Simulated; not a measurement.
Species: Ta III. Configuration: [Xe] 4f14 5d3.

Method: scalar-relativistic Kohn-Sham, Wu-Cohen GGA, spin-polarised, spherical densities, finite nucleus; open shells are filled with parallel spins first (spin-orbit coupling, left out, can overturn this in heavy ions); Fermi nuclear charge, rms radius 5.3507 fm; computed with a radial shooting solver on a logarithmic mesh with Libxc functionals.

Energy parts (hartree):
part                       energy
total                 -15600.3637
kinetic                17134.1124
electron-nucleus      -38484.5183
Hartree                 6063.6829
exchange-correlation    -313.6407

Orbitals (lengths in bohr, moments of r in powers of bohr; <r^-3> diverges for s and p1/2; r(max) is where P^2 peaks; r(90%) holds 90 % of the orbital's charge):
orbital  occ.  eigenvalue (hartree)  r(90%)   r(max)   <1/r>  <r^-3>
1s down     1             -2475.293  0.0340  0.01168   85.39       -
1s up       1             -2475.293  0.0340  0.01168   85.39       -
2s up       1             -425.7733   0.122  0.06687   19.95       -
2s down     1             -425.7690   0.122  0.06687   19.95       -
2p up       3             -373.3296   0.115  0.05476   18.15   18740
2p down     3             -373.3262   0.115  0.05476   18.15   18750
3s up       1             -97.96891   0.300   0.1887   7.386       -
3s down     1             -97.96809   0.300   0.1887   7.386       -
3p up       3             -82.36250   0.306   0.1865   6.836    4158
3p down     3             -82.36151   0.306   0.1865   6.836    4158
3d up       5             -64.11130   0.288   0.1519   6.463   537.4
3d down     5             -64.10885   0.288   0.1519   6.463   537.4
4s up       1             -20.41939   0.659   0.4289   3.135       -
4s down     1             -20.41612   0.659   0.4289   3.135       -
4p up       3             -15.29720   0.709   0.4495   2.851   960.2
4p down     3             -15.29408   0.709   0.4495   2.851   960.0
4d up       5              -8.73190   0.785   0.4614   2.532   105.7
4d down     5              -8.72796   0.785   0.4614   2.532   105.7
5s up       1              -3.27018    1.59   0.9898   1.208       -
5s down     1              -3.22663    1.58   0.9865   1.217       -
5p up       3              -2.04397    1.90    1.128   1.009   131.0
5p down     3              -1.98358    1.88    1.121   1.021   134.8
4f up       7              -1.48050    1.08   0.4412   1.998   17.22
4f down     7              -1.46981    1.06   0.4409   2.007   17.35
5d up       3              -0.70664    3.04    1.561  0.6521   6.492
5d down     0              -0.62046    3.07    1.535  0.6573   6.727

The highest occupied level is 5d up at -19.229 eV. Summed over all electrons, <r^2> = 41.10 bohr^2, which gives a Langevin (diamagnetic) susceptibility term of -32.6 x 10^-6 cm^3/mol. For comparison, the ionisation energy in NIST's Atomic Spectra Database is 23 eV (theoretical). In exact Kohn-Sham theory the highest level is minus the ionisation energy, but local and semilocal functionals leave it too shallow, through self-interaction and a potential that decays too fast; potentials with the right tail come closer.

Cost: the run behind this needed 0.3 s of wall time on one thread (processor not recorded).
